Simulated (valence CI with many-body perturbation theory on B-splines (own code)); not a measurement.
Forbidden lines of At⁸⁰⁺

Method: valence CI with perturbative core correlation (CI+MBPT): three valence electrons over a frozen Dirac-Fock core [He], radial functions for each j: 11 s, 11 p, 10 d, 8 f, 5 g, 2 h, with the one-electron correlation potential Σ1, the two-electron term Σ2, the three-electron term Σ3, Breit, model QED; selected CI, second order for the rest, scaled by the run's own slope (own B-spline code, finite nucleus).

No measured spectrum was set against this ion. As an estimate, large intervals hold to a few tenths of a per cent, small ones and those within an open d or f shell to about a per cent.

Lines 1 to 50 of 78 in falling wavelength, among levels below 22818 eV, chosen from the decays that carry over 1 % of a level's rate. Wavelengths and rates use the calculated energies. Electric multipoles are in the length gauge with retardation, E1 and E2 with the static RPA response of the core. M1 uses the relativistic operator with retardation. Weak lines are less certain than strong ones. Lines between different terms over intervals too small for the method are left out, as are lines whose strength nearly cancels. The highest levels of a list are the least certain.

Levels are named by their leading jj configuration (3d3/2^4 stands for four electrons in 3d with j = 3/2), which in mixed levels can hold well under half, so a name can repeat and another be missing. Letters in brackets count levels of one name in rising energy.

```
λ vac (nm)                          Upper                       Lower  Type   A (s⁻¹)  Branch %
    0.4613     (2s 2p1/2 2p3/2) J=3/2 [a]          (2s 2p1/2^2) J=1/2    M1  1.05e+11      18.0
    0.4540         (2s 2p1/2 2p3/2) J=5/2          (2s 2p1/2^2) J=1/2    E2  1.16e+09       8.6
    0.4512         (2s 2p3/2 3d5/2) J=9/2      (2s 2p1/2 3d5/2) J=7/2    M1  9.53e+10      13.8
    0.4446             (2s^2 2p3/2) J=3/2          (2s^2 2p1/2) J=1/2    M1  9.40e+10      32.2
    0.4026         (2s 2p1/2 2p3/2) J=5/2          (2s^2 2p1/2) J=1/2    M2  1.92e+08       1.4
    0.1921         (2s 2p1/2 5g9/2) J=7/2      (2s 2p1/2 3d5/2) J=3/2    E2  2.51e+12       1.3
    0.1921     (2s 2p1/2 5g9/2) J=9/2 [b]  (2s 2p1/2 3d5/2) J=5/2 [b]    E2  2.60e+12       1.4
    0.1919             (2s^2 5g9/2) J=9/2          (2s^2 3d5/2) J=5/2    E2  2.29e+12       1.2
    0.1918     (2s 2p1/2 5g9/2) J=9/2 [a]  (2s 2p1/2 3d5/2) J=5/2 [a]    E2  2.98e+12       1.6
    0.1917        (2s 2p1/2 5g9/2) J=11/2      (2s 2p1/2 3d5/2) J=7/2    E2  3.17e+12       1.7
    0.1864         (2s 2p1/2 5g7/2) J=5/2      (2s 2p1/2 3d3/2) J=1/2    E2  1.95e+12       1.0
    0.1863     (2s 2p1/2 5g7/2) J=7/2 [b]  (2s 2p1/2 3d3/2) J=3/2 [b]    E2  1.99e+12       1.0
    0.1859             (2s^2 5g7/2) J=7/2          (2s^2 3d3/2) J=3/2    E2  2.93e+12       1.5
    0.1858     (2s 2p1/2 5g7/2) J=7/2 [a]  (2s 2p1/2 3d3/2) J=3/2 [a]    E2  2.63e+12       1.4
    0.1858         (2s 2p1/2 5g7/2) J=9/2      (2s 2p1/2 3d3/2) J=5/2    E2  2.90e+12       1.5
    0.1025     (2s 2p1/2 3p1/2) J=1/2 [a]  (2s 2p1/2 2p3/2) J=3/2 [a]    E2  5.52e+12       1.4
    0.1022             (2s^2 3p1/2) J=1/2          (2s^2 2p3/2) J=3/2    E2  7.02e+12      31.0
    0.1022             (2s^2 3p1/2) J=1/2          (2s^2 2p3/2) J=3/2    M1  2.63e+11       1.2
   0.09697         (2s 2p3/2 3p3/2) J=7/2          (2s 2p3/2^2) J=3/2    E2  2.53e+11       1.8
   0.09597         (2s 2p3/2 3p3/2) J=7/2          (2s 2p3/2^2) J=5/2    E2  2.53e+12      18.5
   0.09586     (2s 2p3/2 3p3/2) J=1/2 [b]          (2s 2p3/2^2) J=3/2    E2  4.43e+12       6.2
   0.09569             (2s^2 3p3/2) J=3/2          (2s^2 2p3/2) J=3/2    E2  3.61e+12      12.8
   0.09489     (2s 2p3/2 3p3/2) J=1/2 [b]          (2s 2p3/2^2) J=5/2    E2  1.37e+12       1.9
   0.09398         (2s 2p3/2 3d5/2) J=9/2          (2s 2p3/2^2) J=5/2    M2  2.66e+11      38.4
   0.09398         (2s 2p3/2 3d5/2) J=9/2          (2s 2p3/2^2) J=5/2    E3  1.69e+10       2.4
   0.07906         (2s 2p3/2 3p3/2) J=7/2      (2s 2p1/2 2p3/2) J=5/2    E2  1.79e+12      13.0
   0.07884         (2s 2p3/2 3p3/2) J=7/2  (2s 2p1/2 2p3/2) J=3/2 [a]    E2  2.97e+12      21.7
   0.07878     (2s 2p3/2 3p3/2) J=1/2 [b]  (2s 2p1/2 2p3/2) J=3/2 [b]    E2  4.13e+12       5.8
   0.07874             (2s^2 3p3/2) J=3/2          (2s^2 2p1/2) J=1/2    E2  4.59e+12      16.3
   0.07771         (2s 2p3/2 3d5/2) J=9/2      (2s 2p1/2 2p3/2) J=5/2    M2  1.29e+11      18.7
   0.07771         (2s 2p3/2 3d5/2) J=9/2      (2s 2p1/2 2p3/2) J=5/2    E3  1.79e+10       2.6
   0.07750         (2s 2p3/2 3d5/2) J=9/2  (2s 2p1/2 2p3/2) J=3/2 [a]    E3  3.72e+10       5.4
   0.07740  (2p1/2 2p3/2 3d3/2) J=5/2 [a]      (2s 2p1/2 2p3/2) J=1/2    E2  8.10e+12       2.0
   0.07733      (2p1/2 2p3/2 3d3/2) J=7/2  (2s 2p1/2 2p3/2) J=3/2 [b]    E2  1.28e+13       8.1
   0.07716         (2s 2p1/2 3d3/2) J=5/2          (2s^2 2p1/2) J=1/2    E2  1.80e+13       3.5
   0.07707          (2p1/2^2 3d3/2) J=3/2          (2s 2p1/2^2) J=1/2    E2  2.62e+13       4.9
   0.07696  (2p1/2 2p3/2 3d3/2) J=5/2 [a]      (2s 2p1/2 2p3/2) J=5/2    E2  6.02e+12       1.5
   0.07688      (2p1/2 2p3/2 3d3/2) J=7/2      (2s 2p1/2 2p3/2) J=5/2    E2  1.11e+13       7.0
   0.07676  (2p1/2 2p3/2 3d3/2) J=5/2 [a]  (2s 2p1/2 2p3/2) J=3/2 [a]    E2  1.13e+13       2.8
   0.07676  (2p1/2 2p3/2 3d3/2) J=3/2 [a]  (2s 2p1/2 2p3/2) J=3/2 [a]    E2  1.87e+13       1.8
   0.07671  (2p1/2 2p3/2 3d3/2) J=1/2 [a]  (2s 2p1/2 2p3/2) J=3/2 [a]    E2  2.38e+13       3.9
   0.07668      (2p1/2 2p3/2 3d3/2) J=7/2  (2s 2p1/2 2p3/2) J=3/2 [a]    E2  2.40e+12       1.5
   0.07635          (2p3/2^2 3d5/2) J=7/2          (2s 2p3/2^2) J=3/2    E2  1.02e+13      10.5
   0.07626          (2p3/2^2 3d5/2) J=1/2          (2s 2p3/2^2) J=3/2    E2  2.52e+13       1.5
   0.07610     (2s 2p3/2 3d5/2) J=3/2 [a]          (2s^2 2p3/2) J=3/2    E2  3.61e+13       1.5
   0.07606     (2s 2p1/2 3d5/2) J=5/2 [b]          (2s^2 2p1/2) J=1/2    E2  2.84e+13       1.0
   0.07606         (2s 2p1/2 3d5/2) J=3/2          (2s^2 2p1/2) J=1/2    E2  3.42e+13       1.3
   0.07601         (2s 2p3/2 3d5/2) J=1/2          (2s^2 2p3/2) J=3/2    E2  3.11e+13       1.2
   0.07600  (2p1/2 2p3/2 3d5/2) J=7/2 [a]      (2s 2p1/2 2p3/2) J=5/2    E2  1.49e+12       1.2
   0.07592      (2p1/2 2p3/2 3d5/2) J=9/2      (2s 2p1/2 2p3/2) J=5/2    E2  2.79e+13      46.8
```

Cost: the run behind this took 77 s of wall time on one thread of Arm Neoverse V2. The host was shared, so the time is rough.
